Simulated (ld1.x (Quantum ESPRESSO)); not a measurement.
**Lu (Z = 71): TM pseudisation with BP86, scalar-relativistic reference atom.**

lutetium, norm-conserving Troullier–Martins (Kleinman–Bylander form), made with ld1.x (Quantum ESPRESSO) 7.5 (BP86, scalar-relativistic). Core [Kr] 4d10, reference 4f14 5s2 5p6 5d1 6s2 6p0. Waves: 5s (bound): rc 1.95 bohr; 5p (bound): rc 1.95 bohr; 5d (bound): rc 2.60 bohr; 4f (bound): rc 0.80 bohr. Local part: all-electron potential smoothed inside 1.05 bohr (lloc = -1). Core correction: a·sin(br)/r model core inside 0.55 bohr.

Occupied shells without a wave of their own: 6s. They enter only through the test configuration that unscreens the potential, and ld1.x also counts them in the model core charge.

All-electron outer shells of the reference configuration (BP86, scalar-relativistic, ld1.x):

| shell | level (eV) | outermost node (bohr) | outermost maximum (bohr) |
| --- | --- | --- | --- |
| 4p | -358.28 | 0.25 | 0.47 |
| 4d | -191.99 | 0.23 | 0.48 |
| 5s | -61.16 | 0.57 | 1.04 |
| 5p | -31.75 | 0.61 | 1.19 |
| 4f | -9.72 | – | 0.47 |
| 6s | -4.80 | 1.41 | 3.04 |
| 5d | -1.88 | 0.68 | 1.84 |
| 6p | -1.42 | 1.73 | 4.26 |

Q: Is a potential produced?

A: No. ld1.x (Quantum ESPRESSO) 7.5 stopped with "run_pseudo: Errors in PS-KS equation": the pseudo-atom solver did not find the valence states with the expected number of nodes, which is the usual sign of a ghost state. Before that it printed "Warning: n=2, l=0 expected 1 nodes, found 2".

Run time: the run behind this lasted 1.1 s of wall time on one thread (processor not recorded).
